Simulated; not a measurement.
Reaction (redistribution): `BC(B)(C)F` + `[SiH3][SiH]1BO1` → `B[SiH]1BO1` + `BC(C)(F)[SiH3]`

Gas-phase electronic energies from the program, PBE0-D4/def2-TZVP geometries. CCSD(T)/CBS is the MP2 limit (def2-TZVPP, def2-QZVPP) plus CCSD(T) − MP2 in def2-TZVPP, frozen cores. Functionals use def2-TZVPP.

`BC(B)(C)F`:

```xyz
12

B     1.556   -0.144   -0.669
C     0.144    0.363   -0.494
B    -0.792   -0.872   -0.205
C    -0.456    0.659    0.893
F    -0.365    1.251   -1.427
H     2.101   -0.051   -1.727
H     2.074   -0.716    0.243
H    -0.400   -1.821    0.396
H    -1.868   -0.829   -0.716
H     0.258    0.560    1.704
H    -1.318   -0.035    1.153
H    -0.933    1.635    0.850
```

`[SiH3][SiH]1BO1`:

```xyz
9

Si    0.438    0.234    1.571
Si   -0.445    0.466   -0.574
B    -0.648   -0.947   -1.840
O     0.545   -0.348   -1.793
H    -0.569    0.722    2.552
H     0.722   -1.201    1.831
H     1.687    1.024    1.737
H    -0.667    1.882   -0.969
H    -1.063   -1.834   -2.514
```

`B[SiH]1BO1`:

Z-matrix (Å, degrees):
```
Si
B 1 1.935
O 1 1.774 2 41.5
B 1 1.952 2 119.5 3 -96.9
H 1 1.482 2 118.2 3 87.7
H 2 1.189 1 163.5 3 -177.3
H 4 1.195 1 120.6 2 -133.1
H 4 1.195 1 120.0 2 39.9
```

`BC(C)(F)[SiH3]`:

Z-matrix (Å, degrees):
```
Si
B 1 2.501
C 1 1.985 2 37.1
H 1 1.487 2 80.3 3 152.6
H 1 1.482 2 106.9 3 -99.7
H 1 1.482 2 133.4 3 44.6
H 2 1.199 1 95.1 3 120.8
H 2 1.193 1 113.7 3 -112.1
C 3 1.512 1 107.7 2 -126.3
F 3 1.396 1 105.7 2 117.3
H 9 1.091 3 110.6 1 65.6
H 9 1.093 3 109.0 1 -175.4
H 9 1.093 3 112.2 1 -56.1
```

```
             level  ΔE (kcal/mol)  difference from CCSD(T)/CBS
            PBE-D4            5.5                          0.6
           PBE0-D4            6.9                          2.0
               PBE            5.9                          1.0
            r2SCAN            4.9                          0.0
              PBE0            7.1                          2.2
     HF/def2-TZVPP            2.3                         -2.6
SCS-MP2/def2-TZVPP            5.1                          0.2
SCS-MP2/def2-QZVPP            5.1                          0.2
      HF/CBS(def2)            2.3                         -2.6
    CCSD/CBS(def2)            4.8                         -0.1
       CCSD(T)/CBS            4.9                            0
```

Largest T1 diagnostic among the species: 0.021, so the coupled-cluster value is less sure than usual.

In def2-TZVPP, CCSD(T) changes the Hartree–Fock value by +2.5 kcal/mol (the triples alone add +0.1 kcal/mol) and MP2 changes it by +4.2 kcal/mol. From PBE to PBE0 (25 % exact exchange), in def2-TZVPP and without D4, ΔE moves by +1.3 kcal/mol.

CCSD(T)/CBS has its own doubt, a few kJ/mol and more with outer-core shells, so smaller differences from it don't rank the levels.

Wall-clock times of runs on species here (8 to 13 atoms): PBE-D4/def2-TZVPP single point (4 runs), 1.1 to 3 s each; PBE0-D4/def2-TZVPP single point (4 runs), 1.2 to 3.3 s each; MP2/def2-QZVPP single point (4 runs), 10 to 24 s each; PBE0-D4/def2-TZVP relaxation (4 runs), 17 to 40 s each; CCSD(T)/def2-TZVPP single point (4 runs), 48 s to 2.3 min each; PBE0-D4/def2-TZVP vibrational analysis (3 runs), 74 s to 1.8 min each. They ran on 2 to 4 threads of various AMD EPYC and Arm Neoverse processors. The hosts were shared, so the times are rough. The program was a development build.
